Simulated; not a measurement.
Values are calculated unless marked as measured or tabulated.
Species: the radon ion Rn+. Configuration: [Hg] 6p5. Level of theory: Dirac Kohn-Sham, PBE, spin-unpolarised, spherical densities, finite nucleus; open shells are shared between the two j in proportion to 2j + 1; Fermi nuclear charge, rms radius 5.6915 fm (a radial shooting solver on a logarithmic mesh with Libxc functionals).

Unscreened Slater integrals over Kohn-Sham orbitals (eV). Large and small components are both included.

integral,value
"F0(6p3/2,6p3/2)",10.074
"F2(6p3/2,6p3/2)",5.4643
"F0(6p3/2,6p1/2)",10.662
"G2(6p3/2,6p1/2)",5.5558
"F0(6p3/2,6s1/2)",11.283
"G1(6p3/2,6s1/2)",6.6104
"F0(6p3/2,5d5/2)",12.467
"F2(6p3/2,5d5/2)",3.8319
"G1(6p3/2,5d5/2)",1.2281
"G3(6p3/2,5d5/2)",1.1146
"F0(6p1/2,6p1/2)",11.410
"F0(6p1/2,6s1/2)",12.227
"G1(6p1/2,6s1/2)",8.2224
"F0(6p1/2,5d5/2)",13.888
"G3(6p1/2,5d5/2)",1.7400
"F0(6s1/2,6s1/2)",13.301
"F0(6s1/2,5d5/2)",15.719
"G2(6s1/2,5d5/2)",3.0783
"F0(5d5/2,5d5/2)",22.469
"F2(5d5/2,5d5/2)",11.852
"F4(5d5/2,5d5/2)",7.9937

Time and hardware: the calculation behind this took 0.18 s of wall time on one thread (processor not recorded).
